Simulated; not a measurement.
Trial structure: Ge2H8Si2, drawn as [SiH2]=[GeH][GeH2][SiH3].

```xyz
12

Ge    -0.5323     0.2370     0.9765
Ge     1.2837     0.8391    -0.4160
Si     3.0512    -0.4802    -0.5162
Si    -2.4812    -0.0953    -0.2495
H     -0.2371    -1.1578     1.6240
H     -0.7643     1.2744     2.1014
H      1.7367     2.3270    -0.5115
H      2.9533    -1.6888     0.3336
H      3.6274    -0.6093    -1.8830
H     -3.0781     1.1736    -0.6548
H     -3.4211    -0.8699     0.5873
H     -2.1381    -0.9496    -1.3918
```
Charge 0, spin multiplicity 1.

What does the optimisation end at, by B3LYP (VWN5)/def2-TZVP, restricted?

After 26 energy evaluations the energy has fallen by 12.2 kcal/mol and the intended bonds are there. The end point (C1): minimum.

Final geometry:
Bond lengths (Å): Ge1–Ge2 2.449, Ge1–Si4 2.399, Ge1–H5 1.543, Ge1–H6 1.545, Ge2–Si3 2.229, Ge2–H7 1.546, Si3–H8 1.482, Si3–H9 1.483, Si4–H10 1.483, Si4–H11 1.483, Si4–H12 1.483; angles (°): Ge2–Ge1–Si4 111.4, Ge2–Ge1–H5 107.6, Ge2–Ge1–H6 110.2, Si4–Ge1–H5 110.0, Si4–Ge1–H6 109.7, H5–Ge1–H6 107.9, Ge1–Ge2–Si3 119.7, Ge1–Ge2–H7 112.0, Si3–Ge2–H7 114.6, Ge2–Si3–H8 117.4, Ge2–Si3–H9 119.0, H8–Si3–H9 110.6, Ge1–Si4–H10 109.8, Ge1–Si4–H11 110.4, Ge1–Si4–H12 109.8, H10–Si4–H11 108.9, H10–Si4–H12 108.9, H11–Si4–H12 109.0.

Another start of this set ends 10.1 kcal/mol lower at this level ([SiH3][Ge]([SiH3])=[GeH2]; Cs). Bonds are judged by distance (1.2 times the sum of covalent radii, 1.32 for bridging hydrogen, 1.5 where pieces are held stiffly; atoms across a flat four-ring of two O, N, S or halogen bridges, and doubly bridged s-block atoms, are not joined).
